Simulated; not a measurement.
Reactions of GaH₃S, SMILES `[SH][GaH2]`.

Computed with an electronic-structure code on PBE0-D4/def2-TZVP structures; ΔE is electronic, products minus reactants. CBS: MP2 limit from def2 TZ/QZ plus the TZ coupled-cluster correction, frozen cores. This one scheme is used for every species. Functionals use def2-TZVPP. For Br, Ga outer-core shells are correlated without core-valence functions, which leaves a few kJ/mol of doubt a bond. Scalar relativity is left out up to krypton. Each species was taken in one conformer, which may not be the lowest.

| reaction | ωB97M-V (kcal/mol) | MP2/CBS(def2) (kcal/mol) | ωB97X-V (kcal/mol) | CCSD/CBS(def2) (kcal/mol) | CCSD(T)/CBS(def2) (kcal/mol) |
| --- | --- | --- | --- | --- | --- |
| `[SH][GaH2]` + HBr → `[GaH2][Br]` + H₂S | -9.1 | -8.6 | -9.3 | -9.1 | -8.5 |
| `[SH][GaH2]` + `B1CN1` → `[GaH2][N]1BC1` + H₂S | 9.0 | 7.7 | 8.5 | 8.0 | 8.0 |
| `[SH][GaH2]` + `C#[C][Ga]([Cl])[Cl]` → `C#[C][GaH][SH]` + `[Cl][GaH][Cl]` | -2.6 | -2.6 | -2.5 | -2.5 | -2.5 |
| `[SH][GaH2]` + `OCC(F)(F)F` → `FC(F)(F)C[O][GaH2]` + H₂S | 7.1 | 7.4 | 6.5 | 7.1 | 7.1 |
| `[SH][GaH2]` + NH₃ → `[NH2][GaH2]` + H₂S | 12.1 | 11.9 | 11.6 | 11.5 | 11.6 |
| `[SH][GaH2]` + `C=N` → `C=[N][GaH2]` + H₂S | 18.1 | 17.8 | 17.8 | 18.1 | 17.9 |

Largest T1 diagnostic: 0.017, for `C=[N][GaH2]`.

Wall times of runs on species here (2 to 11 atoms): PBE0-D4/def2-TZVPP single point (15 runs), 0.25 to 4.5 s each; PBE0-D4/def2-TZVP vibrational analysis (15 runs), 2.9 s to 4.6 min each. They ran on 2 to 4 threads of various AMD EPYC, Arm Neoverse and Intel Xeon processors (where recorded). Some hosts were shared, so the times are rough. The program was a development build.
